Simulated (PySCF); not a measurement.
Compound: cis-Ru(CN)2(CO)4, C6N2O4Ru (singlet state).
Bonds: Ru1–C2, Ru1–C4, Ru1–C6, Ru1–C8, Ru1–C10, Ru1–C12, C2–N3, C4–O5, C6–N7, C8–O9, C10–O11, C12–O13.

Computed by this run: PBE0-D3(BJ)/def2-SVP geometry optimisation, gas phase, def2 core potentials past Kr in PySCF; density fitting, grid level 1; the optimiser is geomeTRIC in internal coordinates, started from a GFN2-xTB structure with every atom displaced at random (about 0.03 Å).

Step 0: E = -19940.0486 eV
```
atom  x, y, z in Å  |  force x, y, z in eV/Å
Ru1    -0.0972   -0.0766   -0.1473   -0.961   4.435  -0.286
C2     -0.1240   -0.0246    1.8652    0.132  -0.406  -4.561
N3     -0.1417   -0.0263    2.9886   -0.116   0.102   5.285
C4      0.0813    0.0185   -2.0666   -0.557  -0.852  -2.701
O5      0.0992    0.0001   -3.2140    0.259   0.309   1.844
C6      1.8609    0.0246   -0.0976    4.373  -0.528   0.432
N7      3.0440    0.0101   -0.0550   -2.577   0.200  -0.179
C8     -2.0094    0.0062   -0.0513   -7.088  -0.920   1.191
O9     -3.1887   -0.0004    0.1380    6.085   0.301  -1.130
C10     0.0265    1.8744    0.0854    0.391   1.026   0.040
O11     0.2190    2.9638    0.3067   -0.172  -0.194  -0.037
C12     0.0706   -1.8792    0.0534   -0.668   3.952  -1.123
O13     0.1901   -2.9427    0.2167    0.899  -7.425   1.226
```

Step 1: E = -19940.9518 eV
```
atom  x, y, z in Å  |  force x, y, z in eV/Å
Ru1    -0.1183   -0.0297   -0.1557    0.356   1.262   0.359
C2     -0.0595   -0.0220    1.8932   -0.245  -0.137  -0.640
N3     -0.0339   -0.0324    3.0502    0.005   0.035   0.504
C4     -0.0129    0.0140   -2.1171   -0.146  -0.301  -0.128
O5      0.0050    0.0093   -3.2512    0.119   0.101   0.218
C6      1.9190    0.0326   -0.0083    0.001  -0.270  -0.169
N7      3.0777    0.0213    0.0733   -0.027   0.087  -0.020
C8     -2.0752   -0.0197   -0.0971   -0.636  -0.246   0.378
O9     -3.2055   -0.0255    0.0365    0.646   0.074  -0.218
C10     0.0503    1.9586    0.0692    0.037  -0.497  -0.103
O11     0.2461    3.0471    0.2841   -0.077   0.004  -0.028
C12     0.0543   -1.9524    0.0379   -0.192   0.897  -0.339
O13     0.1835   -3.0533    0.2073    0.160  -1.009   0.186
```

Problem. Estimate the geometry and energy of step 2. (The exact step hangs on the optimiser's Hessian estimate; all steps are aligned on step 1, rigid shifts and turns removed.)

Solution. E = -19940.9654 eV, largest force 0.703 eV/Å
```
atom  x, y, z in Å  |  force x, y, z in eV/Å
Ru1    -0.0955   -0.0074   -0.1255   -0.112   0.408  -0.152
C2     -0.2160   -0.0324    1.9140    0.415   0.005   0.336
N3     -0.2936   -0.0528    3.0752   -0.071   0.010  -0.289
C4      0.0730    0.0247   -2.0803   -0.322  -0.119   0.085
O5      0.1527    0.0345   -3.2088    0.117   0.034  -0.079
C6      1.9512   -0.0097   -0.1574   -0.330   0.001   0.408
N7      3.1098   -0.0393   -0.1825    0.289   0.020  -0.090
C8     -2.0509   -0.0018    0.0179    0.650  -0.096  -0.213
O9     -3.1668    0.0060    0.1717   -0.700   0.015   0.059
C10     0.0366    1.9610    0.0642    0.177  -0.450   0.041
O11     0.1983    3.0591    0.2566   -0.064   0.172  -0.031
C12     0.0927   -1.9429    0.0545   -0.046  -0.268  -0.030
O13     0.2391   -3.0513    0.2227   -0.004   0.269  -0.044
```

The energy changes by -0.0135 eV. The first-order estimate −F·Δx gives -0.1589 eV and the mean of the old and new forces, exact on a quadratic surface, -0.0152 eV. The step makes an angle of 83° with the force vector and moves no atom by more than 0.265 Å.

The cost below is that of the whole optimisation. Hardware: one thread of an Arm Neoverse V2, no GPU, on a shared host. Cost: 4.4 min wall, 0.95 GiB resident at most.
